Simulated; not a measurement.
Starting geometry of a relaxation: [LaF2]+ (intended: SMILES [F][La+][F]), all coordinates scaled by 0.88.

```xyz
3

La     0.8555     0.5723     0.1565
F     -0.8307     0.5563    -1.0053
F     -0.0248    -1.1286     0.8487
```
Charge +1, spin multiplicity 1.

Method: PBE/def2-TZVP with def2 ECPs, restricted.

After 5 energy evaluations the energy has fallen by 7.09 kcal/mol and the intended bonds are there. The end point (C2v): minimum.

Final geometry:
Distances (Å): La1–F2 2.067, La1–F3 2.067; angles (°): F2–La1–F3 107.4.

Spin–orbit coupling is left out, which matters for heavy atoms. Bonds are judged by distance (1.2 times the sum of covalent radii, 1.32 for bridging hydrogen, 1.5 where pieces are held stiffly; atoms across a flat four-ring of two O, N, S or halogen bridges, and doubly bridged s-block atoms, are not joined).
